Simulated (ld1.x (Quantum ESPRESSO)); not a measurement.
## Lr (Z = 103): PAW pseudisation with LDA (PZ), scalar-relativistic reference atom.

| Property | Result |
| --- | --- |
| Element | Lr (Z = 103) |
| Generator | ld1.x (Quantum ESPRESSO) 7.5 |
| Type | PAW |
| Functional | LDA (PZ) |
| Relativity | scalar-relativistic |
| Frozen core | [Xe] 4f14 5d10 |
| Valence charge | 25 |
| Reference configuration | 5f13 6s2 6p6 6d1 7s2 7p1 |
| Partial waves | 6s (bound): rcut 1.60, rcutus 2.15 bohr; 7s (bound): rcut 1.60, rcutus 2.15 bohr; 6p (bound): rcut 2.45, rcutus 2.75 bohr; 7p (bound): rcut 2.45, rcutus 2.75 bohr; 6d (bound): rcut 2.65, rcutus 3.45 bohr; 6d channel at 0.45 Ry: rcut 2.65, rcutus 3.45 bohr; 5f (bound): rcut 1.05, rcutus 1.30 bohr; 5f channel at -0.8 Ry: rcut 1.05, rcutus 1.30 bohr |
| Local potential | all-electron potential smoothed inside 1.25 bohr (lloc = -1) |
| Core correction | Bessel-smoothed model core, default radius (core density twice the valence density) |
| Augmentation charge | GAUSS, radius 0.85 bohr |

All-electron outer shells of the reference configuration (LDA (PZ), scalar-relativistic, ld1.x):

| shell | level (eV) | outermost node (bohr) | outermost maximum (bohr) |
| --- | --- | --- | --- |
| 5p | -328.33 | 0.34 | 0.58 |
| 5d | -166.81 | 0.36 | 0.64 |
| 6s | -78.36 | 0.62 | 1.07 |
| 6p | -35.81 | 0.72 | 1.30 |
| 5f | -19.67 | 0.35 | 0.76 |
| 7s | -7.46 | 1.38 | 2.69 |
| 6d | -4.40 | 0.85 | 1.92 |
| 7p | -2.14 | 1.79 | 4.02 |

Results:

- Ghost test: ghost state, extra bound levels that the all-electron valence spectrum of the same l lacks: s at -187.6 eV (p, d not tested); a true bound ghost makes a file unfit for plane-wave use (spherical-Bessel basis up to 400 Ry, 20 bohr box)
- Configuration tests: 1 of 9 tests not solved or not reliable; not counted: 5f13 6s2 6p6 6d1 7s2 7p0 (solver errors, printed error -1.4 eV)
- Lowest eigenvalue of the overlap operator: -2.01 (d channel); it is negative, so in a basis up to 400 Ry S is not positive definite and the file is unfit for use

Note: ghost state, extra bound levels that the all-electron valence spectrum of the same l lacks: s at -187.6 eV (p, d not tested). A true bound ghost makes a file unfit for plane-wave use. Its overlap operator is not positive definite in a basis up to 400 Ry (lowest eigenvalue p -0.65, d -2.01), so the file is unfit for use: the generalised eigenproblem breaks down once the basis is large enough, and its test numbers describe a broken file.

Generation and tests took about 5.8 s on one core of a shared server CPU.
